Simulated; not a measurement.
Results at the PBE0-D4/def2-TZVP geometry: HOMO–LUMO gap (PBE0/def2-TZVPP) 5.81 eV; LUMO energy (B3LYP/def2-TZVPP) -1.38 eV; HOMO–LUMO gap (PBE/def2-TZVPP) 3.98 eV.

Each molecule was computed in one conformer, which needn't be the lowest.

Question: Which molecule gave them?
A. `C#[C][GeH2][NH2]`
B. `BC1(F)CC1`
C. `[CH3][AlH][O]C[SiH3]`
D. `C[SiH](C)[AlH][OH]`

Answer: D. The others give `[CH3][AlH][O]C[SiH3]`: 6.92, -0.81, 4.81; `C#[C][GeH2][NH2]`: 7.45, -0.37, 5.12; `BC1(F)CC1`: 6.86, -1.69, 4.52.

B3LYP here is the variant with VWN-RPA as its local correlation; programs differ in this.

Wall-clock times of runs on species here: PBE0-D4/def2-TZVP vibrational analysis (3 runs), 1.8 to 2.6 min each. They ran on 2 to 4 threads of Arm Neoverse V2 or Intel Xeon Platinum 8488C. Shared hosts; development build.
